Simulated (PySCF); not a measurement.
Substituent effects on chemical shifts

Parent skeleton `[O:1]=[C:2]1[CH2:3][SiH2:4][SiH2:5][SiH2:6]1`; one hydrogen on atom 3 is replaced by X. Hydrogens on one atom are averaged.

Computed data (PySCF): geometry from GFN2-xTB, shielding tensors at PBE0/pcSseg-1 (GIAO). Relativity neglected, one computed conformer, isolated molecule.

Scale: 17O vs H2O; 13C, 29Si, 1H against TMS (reference shieldings calculated alike).

Parent (X = H): O1 871.0, C2 245.6, C3 37.0, Si4 -84.2, Si5 -130.7, Si6 -101.3, H(C3) 2.33, H(Si4) 4.02, H(Si5) 3.66 ppm. Effects are Δδ = δ(X) − δ(H), positive for deshielding.

Known members:
```
     X     O1     C2     C3   Si4    Si5   Si6  H(C3)  H(Si4)  H(Si5)
  OCH3   +2.1  +12.0  +50.9  +5.4  +10.8  -1.6  +1.29   -0.18   +0.13
OCOCH3  -21.7   +4.6  +41.5  +5.6  +11.0  -1.3  +3.72   -0.17   +0.20
     F  -19.3   +8.0  +63.6  +2.1   +9.3  -1.6  +2.96   -0.11   +0.18
CH2NH2  +13.7   +5.2  +17.5  -0.2   +2.4  +1.0  +0.34   +0.03   -0.03
 SOCH3  +12.6   -1.1  +39.7  -6.4   +6.9  +9.9  +0.90   +0.04   +0.13
```

Four more derivatives gave (Δδ, ppm):
| compound | O1 | C2 | C3 | Si4 | Si5 | Si6 | H(C3) | H(Si4) | H(Si5) |
| --- | --- | --- | --- | --- | --- | --- | --- | --- | --- |
| 1 | -42.4 | +0.9 | +12.6 | +13.4 | +0.1 | +9.4 | +0.39 | +0.21 | +0.08 |
| 2 | -19.4 | -0.8 | +20.1 | +27.1 | +5.8 | +0.5 | +0.82 | +0.09 | +0.05 |
| 3 | +6.1 | -2.2 | +20.0 | +8.3 | -0.7 | +0.8 | +1.45 | -0.03 | +0.14 |
| 4 | -17.9 | -1.6 | +32.4 | +30.1 | +4.8 | +2.7 | +1.75 | +0.09 | -0.02 |

Question: Their substituents are CH2CN, CH=NMe, COCH3, CONH2. Which is which?

Answer: 1: X = CH2CN (N#CC[C@@H]1[SiH2][SiH2][SiH2]C1=O); 2: X = CONH2 (NC(=O)[C@H]1[SiH2][SiH2][SiH2]C1=O); 3: X = CH=NMe (C/N=C\[C@@H]1[SiH2][SiH2][SiH2]C1=O); 4: X = COCH3 (CC(=O)[C@@H]1[SiH2][SiH2][SiH2]C1=O).

Unscaled 17O shifts of doubly bonded oxygen tend to come out too high, by tens of ppm or more. Experimental scales use liquid or dissolved standards, which lie at an offset from isolated H2O (liquid H2O: subtract about 36 ppm).

Time and hardware: 10 timed runs behind this (PBE0/pcSseg-1 NMR shielding; inputs of 14 to 20 atoms) needed 41 to 86 s of wall time each (median 59 s), on one thread of Arm Neoverse N1 or Arm Neoverse V1. The hosts were shared with other jobs, which can slow a run.
